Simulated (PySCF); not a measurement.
HFSi, triplet, geometry from GFN2-xTB (the spin is typed, not shown lowest); PBE0/def2-SVPD, IEF-PCM(dimethylsulfoxide) run with PySCF.

Here is a job for PySCF.
```python
from pyscf import gto, scf, dft, solvent

mol = gto.Mole()
mol.atom = '''
    Si   -0.238345   -0.384236    0.393173
    H    -1.012533   -1.274069   -0.434734
    F     0.483263    0.739264   -0.563298
'''
mol.basis = 'def2-svpd'
mol.charge = 0
mol.spin = 2
mol.verbose = 4
mol.build()

mf = dft.UKS(mol)
mf.xc = 'pbe0'
mf = mf.PCM()
mf.with_solvent.method = 'IEF-PCM'
mf.with_solvent.eps = 46.826
mf.with_solvent.lebedev_order = 41
mf.kernel()
mf.analyze()
```

Task: Write the output that PySCF gives for this input, abridged.

Result: 
```
PySCF version 2.14.0

[INPUT] verbose = 4
[INPUT] num. atoms = 3
[INPUT] num. electrons = 24
[INPUT] charge = 0
[INPUT] spin (= nelec alpha-beta = 2S) = 2
[INPUT] symmetry False subgroup None
[INPUT] Mole.unit = angstrom
[INPUT] Symbol           X                Y                Z      unit          X                Y                Z       unit  Magmom
[...]
nuclear repulsion = 47.6318138083069
number of shells = 23
number of NR pGTOs = 85
number of NR cGTOs = 55
basis = def2-svpd
ecp = {}

******** <class 'pyscf.solvent._attach_solvent.PCMUKS'> ********
method = PCMUKS
initial guess = minao
damping factor = 0
level_shift factor = 0
DIIS = <class 'pyscf.scf.diis.CDIIS'>
diis_start_cycle = 1
diis_space = 8
diis_damp = 0
SCF conv_tol = 1e-09
SCF conv_tol_grad = None
SCF max_cycles = 50
direct_scf = True
direct_scf_tol = 1e-13
number electrons alpha = 13  beta = 11
XC library pyscf.dft.libxc version 7.1.2
    S. Lehtola, C. Steigemann, M. J. T. Oliveira, and M. A. L. Marques,  SoftwareX 7, 1–5 (2018)
XC functionals = pbe0
    C. Adamo and V. Barone,  J. Chem. Phys. 110, 6158 (1999)
    M. Ernzerhof and G. E. Scuseria,  J. Chem. Phys. 110, 5029 (1999)
radial grids:
    Treutler-Ahlrichs [JCP 102, 346 (1995); DOI:10.1063/1.469408] (M4) radial grids

becke partition: Becke, JCP 88, 2547 (1988); DOI:10.1063/1.454033
pruning grids: <function nwchem_prune>
grids dens level: 3
symmetrized grids: False
atomic radii adjust function: <function treutler_atomic_radii_adjust>
small_rho_cutoff = 0
******** <class 'pyscf.solvent.pcm.PCM'> (In testing) ********

WARN: PCM is an experimental feature. It is still in testing.
Features and APIs may be changed in the future.

lebedev_order = 41 (590 grids per sphere)
eps = 46.826
frozen = False
Set gradient conv threshold to 3.16228e-05
tot grids = 43256
PCM E_diel = -9.26156475781829e-05
Solvent Energy = -9.26156475781829e-05
init E= -389.474882360143

PCM E_diel = -0.00648568211990757
Solvent Energy = -0.00648568211990757
cycle= 1 E= -389.446060303096  delta_E= 0.0288  |g|= 0.332  |ddm|= 1.29
PCM E_diel = -0.000776168276196841
Solvent Energy = -0.000776168276196841
cycle= 2 E= -389.36944303063  delta_E= 0.0766  |g|= 0.597  |ddm|= 0.68
PCM E_diel = -0.00298943029234927
Solvent Energy = -0.00298943029234927
cycle= 3 E= -389.491204415473  delta_E= -0.122  |g|= 0.0206  |ddm|= 0.382
PCM E_diel = -0.00294737604701989
Solvent Energy = -0.00294737604701989
cycle= 4 E= -389.491563785455  delta_E= -0.000359  |g|= 0.00706  |ddm|= 0.0506
[...]
converged SCF energy = -389.49162242434  <S^2> = 2.0021531  2S+1 = 3.001435
Total Energy =                        -389.491622424339766
[...]
spin_pop of  0 Si 3s        0.34553
spin_pop of  0 Si 4s        0.00242
spin_pop of  0 Si 5s        0.00010
spin_pop of  0 Si 2px       0.00001
spin_pop of  0 Si 2py       0.00000
spin_pop of  0 Si 2pz       0.00001
spin_pop of  0 Si 3px       0.62540
spin_pop of  0 Si 3py       0.34777
spin_pop of  0 Si 3pz       0.44314
spin_pop of  0 Si 4px       0.00059
spin_pop of  0 Si 4py       0.00025
spin_pop of  0 Si 4pz       0.00080
spin_pop of  0 Si 3dxy      0.00500
spin_pop of  0 Si 3dyz      0.00115
spin_pop of  0 Si 3dz^2     0.00038
spin_pop of  0 Si 3dxz      0.00252
spin_pop of  0 Si 3dx2-y2    0.00328
spin_pop of  0 Si 4dxy     -0.00004
spin_pop of  0 Si 4dyz      0.00000
spin_pop of  0 Si 4dz^2     0.00003
spin_pop of  0 Si 4dxz      0.00022
spin_pop of  0 Si 4dx2-y2    0.00051
spin_pop of  1 H 1s        0.11839
spin_pop of  1 H 2s        0.00055
spin_pop of  1 H 2px       0.00053
spin_pop of  1 H 2py       0.00042
spin_pop of  1 H 2pz      -0.00025
spin_pop of  1 H 3px       0.00016
spin_pop of  1 H 3py       0.00027
spin_pop of  1 H 3pz       0.00010
spin_pop of  2 F 1s       -0.00000
spin_pop of  2 F 2s        0.00296
spin_pop of  2 F 3s        0.00015
spin_pop of  2 F 4s        0.00055
spin_pop of  2 F 2px       0.02571
spin_pop of  2 F 2py       0.01281
spin_pop of  2 F 2pz       0.05309
spin_pop of  2 F 3px       0.00210
spin_pop of  2 F 3py       0.00119
spin_pop of  2 F 3pz       0.00169
spin_pop of  2 F 4px       0.00010
spin_pop of  2 F 4py       0.00018
spin_pop of  2 F 4pz      -0.00007
spin_pop of  2 F 3dxy      0.00000
spin_pop of  2 F 3dyz      0.00002
spin_pop of  2 F 3dz^2    -0.00002
spin_pop of  2 F 3dxz     -0.00001
spin_pop of  2 F 3dx2-y2   -0.00005
spin_pop of  2 F 4dxy      0.00005
spin_pop of  2 F 4dyz      0.00010
spin_pop of  2 F 4dz^2     0.00007
spin_pop of  2 F 4dxz      0.00004
spin_pop of  2 F 4dx2-y2    0.00009
 ** Mulliken Spin Density (per atom)  **
spin density of  0 Si =      1.77907
spin density of  1 H =      0.12018
spin density of  2 F =      0.10074
 ** Mulliken pop alpha/beta on meta-lowdin orthogonal AOs **
 ** Mulliken pop       alpha | beta **
In total            13.00000 | 11.00000
 ** Mulliken atomic charges   ( Nelec_alpha | Nelec_beta ) **
charge of  0Si =      0.53294  (     7.62307      5.84399 )
charge of  1H =     -0.02935  (     0.57477      0.45459 )
charge of  2F =     -0.50359  (     4.80217      4.70142 )
Dipole moment(X, Y, Z, Debye): -0.84140, -1.29235,  1.01128
```
